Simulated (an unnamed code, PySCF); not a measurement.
ClSe (SMILES Cl[Se]), doublet, at a GFN2-xTB geometry (the spin is typed, not shown lowest), with bond 1-2 at 1.4 times its length. Base run: PySCF with CASSCF(3,5)/cc-pVDZ. It ends in a higher local minimum: with the same active-space size, the Newton solver and the unnamed code reach a lower solution. Every ΔE is measured from the higher one.

PySCF was given this input:
```python
from pyscf import gto, scf, mcscf
import numpy

mol = gto.M(
    atom='''
Se    0.000000    0.000000   -1.547709
Cl    0.000000    0.000000    1.407008
''',
    basis='cc-pvdz',
    charge=0,
    spin=1,
    verbose=4,
)

mf = scf.ROHF(mol)
mf.kernel()
mc = mcscf.CASSCF(mf, 5, 3)
mc.fix_spin_(ss=0.75)
mc.kernel()
occ = numpy.linalg.eigvalsh(mc.fcisolver.make_rdm1(mc.ci, mc.ncas, mc.nelecas))[::-1]
ss = mc.fcisolver.spin_square(mc.ci, mc.ncas, mc.nelecas)[0]
print('natural occupations', occ.round(4), ' <S^2>', round(ss, 4))
```

Programs used: unnamed code, PySCF; a row that names a program was run with it.

Variants of this job, named by their change:

```json
[
 {"change": "base", "ΔE vs base (mEh)": "0.000", "natural occupations": "1.97 1.00 0.02 0.01 0.01", "<S^2> of the state": "0.75", "outcome": "converged"},
 {"change": "code = unnamed", "ΔE vs base (mEh)": "-45.573", "natural occupations": "-", "<S^2> of the state": "-", "outcome": "converged"},
 {"change": "state_average = 2 states", "ΔE vs base (mEh)": "-0.254", "natural occupations": "-", "<S^2> of the state": "-", "outcome": "converged"},
 {"change": "correction = SC-NEVPT2", "ΔE vs base (mEh)": "[?]", "natural occupations": "1.97 1.00 0.02 0.01 0.01", "<S^2> of the state": "0.75", "outcome": "converged"},
 {"change": "active space = 5 electrons, 6 orbitals", "ΔE vs base (mEh)": "[?]", "natural occupations": "[?]", "<S^2> of the state": "0.75", "outcome": "converged"},
 {"change": "active space = 9 electrons, 7 orbitals", "ΔE vs base (mEh)": "-48.458", "natural occupations": "2.00 1.99 1.99 1.65 1.01 0.35 0.01", "<S^2> of the state": "0.75", "outcome": "converged"},
 {"change": "active space = 7 electrons, 6 orbitals", "ΔE vs base (mEh)": "-", "natural occupations": "-", "<S^2> of the state": "-", "outcome": "not converged"},
 {"change": "solver = newton", "ΔE vs base (mEh)": "-45.575", "natural occupations": "1.63 1.00 0.36 0.00 0.00", "<S^2> of the state": "0.75", "outcome": "converged"},
 {"change": "orbitals = fixed (CASCI)", "ΔE vs base (mEh)": "13.524", "natural occupations": "1.97 1.00 0.03 0.00 0.00", "<S^2> of the state": "0.75", "outcome": "converged"},
 {"change": "conv_tol = 1e-5", "ΔE vs base (mEh)": "0.001", "natural occupations": "1.97 1.00 0.02 0.01 0.01", "<S^2> of the state": "0.75", "outcome": "converged"},
 {"change": "orbitals = fixed (CASCI); correction = SC-NEVPT2", "ΔE vs base (mEh)": "[?]", "natural occupations": "1.97 1.00 0.03 0.00 0.00", "<S^2> of the state": "0.75", "outcome": "converged"}
]
```

Task: Complete the blanks.

Result: 
- correction = SC-NEVPT2, ΔE vs base (mEh): -245.3
- active space = 5 electrons, 6 orbitals, ΔE vs base (mEh): -64.019
- active space = 5 electrons, 6 orbitals, natural occupations: 1.98 1.64 1.00 0.36 0.01 0.01
- orbitals = fixed (CASCI); correction = SC-NEVPT2, ΔE vs base (mEh): -246.6

The base solution misses the σ/σ* correlation of the stretched bond, which the Newton solution has (occupations 1.63 and 0.36). The SC-NEVPT2 values are built on the base and CASCI references, which both miss it. Most of the step to 5 electrons in 6 orbitals comes from leaving the base's higher minimum, not from the larger space.

Active orbitals are taken around the Fermi level unless the row says otherwise; CASSCF can end in different local minima, and two programs can end on different orbitals. State-averaged rows give the lowest state.

Open shells are given as the SCF converged; they aren't shown to be the lowest states, and a large step between rows can be another state.
